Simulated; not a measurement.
Results of a calculation; reference values are marked as such.
Q: Level of theory: scalar-relativistic Kohn-Sham, LDA (Slater exchange, Perdew-Wang correlation), spin-polarised, spherical densities, finite nucleus; open shells are filled with parallel spins first (spin-orbit coupling, left out, can overturn this in heavy ions); Fermi nuclear charge, rms radius of each element as measured or else 0.836 A^(1/3) + 0.57 fm (a radial shooting solver on a logarithmic mesh with Libxc functionals). Response by self-consistent Sternheimer equations with the Hartree and adiabatic LDA kernel, the relativistic mass of each level held fixed and spin-orbit coupling left out. For heavy and open-shell atoms this level of theory can miss by tens of per cent. Rank C, Mo+, Tl, Re+, Zn+, Nd+, Co2+, Db+, P (NIST ground configurations) by static dipole polarisability, largest first.

A: Nd+ 83.98, Tl 78.61, Db+ 39.38, Re+ 29.07, P 27.95, Mo+ 22.34, Zn+ 16.03, C 13.38, Co2+ 3.799 bohr^3.

Run times: 9 timed runs behind this needed 0.43 to 4.4 s of wall time each (median 1.8 s), on one thread (processor not recorded).
